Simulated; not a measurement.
Reactions of BrGaH2O, SMILES `[OH][GaH][Br]`.

Calculated with an electronic-structure code (gas phase, PBE0-D4/def2-TZVP geometries, no zero-point term in ΔE). CBS: MP2 limit from def2 TZ/QZ plus the TZ coupled-cluster correction, frozen cores. This one scheme is used for every species. Functionals use def2-TZVPP. Open shells (•) are unrestricted, without spin–orbit coupling. Elements past krypton have def2 core potentials. For Br, Ga, In, Mo outer-core shells are correlated without core-valence functions, which leaves a few kJ/mol of doubt a bond. Scalar relativity is left out up to krypton. Each species was taken in one conformer, which may not be the lowest.

| reaction | PBE-D4 (kJ/mol) | HF/CBS(def2) (kJ/mol) | CCSD(T)/CBS(def2) (kJ/mol) |
| --- | --- | --- | --- |
| `[OH][GaH][Br]` + `O[SiH3]` → `[SiH3][O][GaH][Br]` + H₂O | -9 | -16 | -17 |
| `[OH][GaH][Br]` + `[OH][AlH][SH]` → `[OH][Ga]([OH])[Br]` + `[AlH2][SH]` | 88 | 88 | 89 |
| `[OH][GaH][Br]` + `[CH3]`• → `[OH][Ga][Br]`• + CH₄ | -139 | -88 | -113 |
| `[OH][GaH][Br]` + `CNC` → `C[N](C)[GaH][Br]` + H₂O | 13 | 36 | 6 |
| `[OH][GaH][Br]` + HBr → `[Br][GaH][Br]` + H₂O | -63 | -71 | -66 |
| `[OH][GaH][Br]` + `NB(F)S` → `[OH][GaH][SH]` + `NB(F)Br` | 24 | 35 | 22 |
| `[OH][GaH][Br]` + `[Br][In]([Br])[Br]` → `[OH][Ga]([Br])[Br]` + `[Br][InH][Br]` | 5 | 8 | 9 |
| `[OH][GaH][Br]` + `C[CH2][AlH2]` → `[OH][GaH][CH2][AlH2]` + `CBr` | 116 | 142 | 115 |
| `[OH][GaH][Br]` + `C[O][Mo]([OH])([Cl])([O]C)([O]C)[O]C` → `[Cl][GaH][Br]` + `C[O][Mo]([OH])([OH])([O]C)([O]C)[O]C` | 5 | -5 | 14 |
| `[OH][GaH][Br]` + HCl → `[OH][GaH][Cl]` + HBr | 11 | 10 | 11 |

Largest T1 diagnostic: 0.024, for `C[O][Mo]([OH])([OH])([O]C)([O]C)[O]C`.

Wall-clock times of runs on species here (2 to 25 atoms): PBE-D4/def2-TZVPP single point (28 runs), 0.25 to 12 s each on 2 to 11 threads, plus one NVIDIA H100 GPU for 3 of the runs; PBE0-D4/def2-TZVP vibrational analysis (23 runs), 0.8 s to 2.5 min each on 2 to 4 threads. They ran on various AMD EPYC, Arm Neoverse and Intel Xeon processors (where recorded). Some hosts and some GPUs were shared, so the times are rough. The program was a development build.
